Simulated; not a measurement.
The numbers below are computed, except where a source is named.
Species: Fr+. Configuration: [Rn] (the NIST ground configuration). Code: a radial shooting solver on a logarithmic mesh with Libxc functionals. Model: scalar-relativistic Kohn-Sham, SCAN, spin-unpolarised, spherical densities, finite nucleus; meta-GGA in the generalised Kohn-Sham scheme; Fermi nuclear charge, rms radius 5.6951 fm.

Normalised radial functions P(r) = r R(r), r in bohr:

r              5d
0.00122    0.0000
0.001409   0.0000
0.001641   0.0001
0.00191    0.0001
0.002206   0.0001
0.002568   0.0002
0.00299    0.0003
0.003481   0.0005
0.00402    0.0007
0.004679   0.0011
0.005448   0.0016
0.006291   0.0023
0.007324   0.0034
0.008527   0.0051
0.009926   0.0075
0.01146    0.0108
0.01335    0.0158
0.01554    0.0229
0.01794    0.0323
0.02089    0.0460
0.02432    0.0646
0.02831    0.0894
0.03269    0.1198
0.03806    0.1596
0.04431    0.2075
0.05117    0.2589
0.05957    0.3159
0.06935    0.3692
0.08074    0.4083
0.09324    0.4202
0.1085     0.3923
0.1264     0.3111
0.1459     0.1797
0.1699    -0.0096
0.1978    -0.2282
0.2303    -0.4331
0.2659    -0.5691
0.3096    -0.6048
0.3604    -0.4995
0.4162    -0.2706
0.4845     0.0753
0.5641     0.4585
0.6567     0.8017
0.7584     1.0339
0.8829     1.1333
1.028      1.0866
1.187      0.9423
1.382      0.7329
1.609      0.5145
1.873      0.3223
2.163      0.1905
2.518      0.0976
2.931      0.0442
3.385      0.0182
3.941      0.0060
4.588      0.0016
5.341      0.0003
6.168      0.0001
7.181      0.0000

5d: eigenvalue -63.887 eV, 2 radial nodes at r = 0.169, 0.470 bohr, <r> = 1.03 bohr, 90 % of the charge inside 1.52 bohr.

Cost: the calculation behind this took 3.8 s (wall time) on one thread (processor not recorded).
